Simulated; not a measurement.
The californium ion Cf50+, 48 electrons, occupied as [Kr] 4d10 4f2 (the NIST ground configuration).

Calculated with a radial shooting solver on a logarithmic mesh with Libxc functionals: scalar-relativistic Kohn-Sham, LDA (Slater exchange, VWN5 correlation), spin-polarised, spherical densities, finite nucleus; open shells are filled with parallel spins first (spin-orbit coupling, left out, can overturn this in heavy ions); Fermi nuclear charge, rms radius 5.84 fm (estimated from 0.836 A^(1/3) + 0.57 fm).

Energy parts (eV):
total: -849143.04
kinetic: 1035183.32
electron-nucleus: -2058214.81
Hartree: 185134.64
exchange-correlation: -11246.19

Orbitals (lengths in bohr, moments of r in powers of bohr):
orbital	occ.	eigenvalue (eV)	<r>	<r^2>
1s up	1	-137782.7	0.01241	0.0002182
1s down	1	-137782.7	0.01241	0.0002182
2s up	1	-28341.41	0.05202	0.003230
2s down	1	-28341.17	0.05202	0.003230
2p up	3	-23454.61	0.04936	0.002992
2p down	3	-23454.38	0.04936	0.002992
3s up	1	-9042.051	0.1337	0.02049
3s down	1	-9038.076	0.1337	0.02048
3p up	3	-7698.568	0.1390	0.02241
3p down	3	-7694.308	0.1389	0.02240
3d up	5	-6655.502	0.1266	0.01868
3d down	5	-6652.109	0.1266	0.01866
4s up	1	-3908.048	0.2747	0.08500
4s down	1	-3902.739	0.2748	0.08506
4p up	3	-3434.768	0.2927	0.09706
4p down	3	-3429.915	0.2929	0.09716
4d up	5	-3025.215	0.2936	0.09868
4d down	5	-3020.375	0.2938	0.09882
4f up	2	-2654.415	0.2709	0.08315
4f down	0	-2648.563	0.2711	0.08331

The highest occupied level is 4f up at -2654.4 eV. The density falls to 0.001 e/bohr^3 at r = 0.85 bohr. For comparison, the ionisation energy in NIST's Atomic Spectra Database is 2670 eV (theoretical). In exact Kohn-Sham theory the highest level is minus the ionisation energy, but local and semilocal functionals leave it too shallow, through self-interaction and a potential that decays too fast; potentials with the right tail come closer. The electron density at the nucleus is 1.142e+07 e/bohr^3 (large components only). The spin density at the nucleus is -67.7 e/bohr^3 (1s 0.0, 2s -21.5, 3s -133.2, 4s 87.0). Spin moment in Bohr magnetons: 2. Summed over all electrons, <r^2> = 2.293 bohr^2, which gives a Langevin (diamagnetic) susceptibility term of -1.82 x 10^-6 cm^3/mol.

The run behind this needed 0.23 s of wall time on one thread (processor not recorded).
